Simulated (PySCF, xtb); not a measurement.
C4H7NO, SMILES C(O)/C=N/C=C. Other conformers were not sampled.

Harmonic wavenumbers (cm⁻¹) from GFN2-xTB (xtb) at its own minimum, in rising order: 49, 122, 148, 205, 342, 363, 457, 529, 667, 832, 876, 934, 961, 1002, 1071, 1102, 1136, 1193, 1265, 1287, 1305, 1335, 1376, 1438, 1651, 1712, 2826, 2903, 2916, 2935, 3119, 3154, 3547.

Q: What does PBE-D3(BJ)/def2-SVP run with PySCF 2.14.0 give at its own minimum? (An estimate is asked for; the answer gives what the named calculation found.)

A: 53, 151, 162, 221, 374, 392, 464, 541, 707, 840, 892, 930, 964, 987, 1059, 1088, 1145, 1186, 1268, 1273, 1323, 1352, 1370, 1408, 1641, 1677, 2903, 2934, 2976, 2996, 3091, 3201, 3694. Paired by order, the mean absolute difference is 26 cm⁻¹ and the zero-point energies are 64.0 and 64.7 kcal/mol.
